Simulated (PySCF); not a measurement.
C$_{2}$H$_{8}$GeO (SMILES C[CH2][GeH2][OH]), singlet, at a GFN2-xTB geometry.

The PySCF input:
```python
from pyscf import gto, scf, dft

mol = gto.M(
    atom='''
Ge    0.510112    0.398109    0.201457
O     1.450275   -1.020309   -0.189749
C    -1.290062    0.314582   -0.644271
C    -2.163481   -0.795776   -0.073514
H     1.406551    1.477683   -0.328806
H     0.425202    0.489409    1.712939
H     1.066597   -1.871676    0.007472
H    -1.161053    0.171439   -1.718780
H    -1.787002    1.274424   -0.509295
H    -2.282925   -0.674142    1.002408
H    -3.152327   -0.783317   -0.529496
H    -1.719570   -1.773666   -0.258362
''',
    basis='def2-svpd',
    charge=0,
    spin=0,
    verbose=4,
    max_memory=1800,
)

mf = dft.RKS(mol)
mf.xc = 'pbe'
mf = mf.density_fit(auxbasis='def2-universal-jkfit')
mf.kernel()
```

Task: What does this run give for the Mulliken (on the basis functions themselves) charges in atom order, dipole moment, HOMO-LUMO gap, nuclear repulsion energy, number of basis functions?

Result: 
- Mulliken (on the basis functions themselves) charges in atom order: Ge1 0.54, O2 -0.69, C3 -0.36, C4 0.45, H5 0.13, H6 0.09, H7 0.12, H8 -0.03, H9 -0.06, H10 -0.04, H11 -0.09, H12 -0.08
- dipole moment: 2.01 D
- HOMO-LUMO gap: 5.86 eV
- nuclear repulsion energy: 295.1533 Eh
- number of basis functions: 165
